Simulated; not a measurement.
Values are calculated unless marked as measured or tabulated.
Correlation energies from several functionals, in hartree. Species: N4+ [He] 2s1; K [Ar] 4s1; Rn3+ [Hg] 6p3; Ru3+ [Kr] 4d5. Code: a radial shooting solver on a logarithmic mesh with Libxc functionals. Model: non-relativistic Kohn-Sham, exchange-only B88, spin-polarised, spherical densities, point nucleus. Every spin shell is full or empty, so the densities are truly spherical. Functionals are evaluated on that one density, not self-consistently.

functional        N4+         K     Rn3+     Ru3+
PW92         -0.21464   -1.4878  -8.8237  -3.9135
VWN5         -0.21566   -1.4946  -8.8596  -3.9316
PZ           -0.21384   -1.4852  -8.8304  -3.9050
Wigner       -0.11381  -0.94690  -4.4456  -2.1019
Chachiyo     -0.21101   -1.4617  -8.7296  -3.8562
PBE         -0.056946  -0.72956  -5.1942  -2.1331
PBEsol      -0.073755  -0.84792  -5.8109  -2.4230
LYP         -0.074483  -0.78082  -4.5507  -2.0483
PW91        -0.069521  -0.79804  -5.5760  -2.3139
AM05         -0.18787   -1.3525  -8.3289  -3.6388
OP (B88)    -0.078151  -0.75205  -4.4628  -1.9843
SCAN        -0.055944  -0.72150  -5.2219  -2.1206
Tao-Mo      -0.039750  -0.67397  -5.0812  -2.0525

Run times: 4 timed runs behind this took 0.12 to 0.43 s of wall time each, on one thread (processor not recorded).
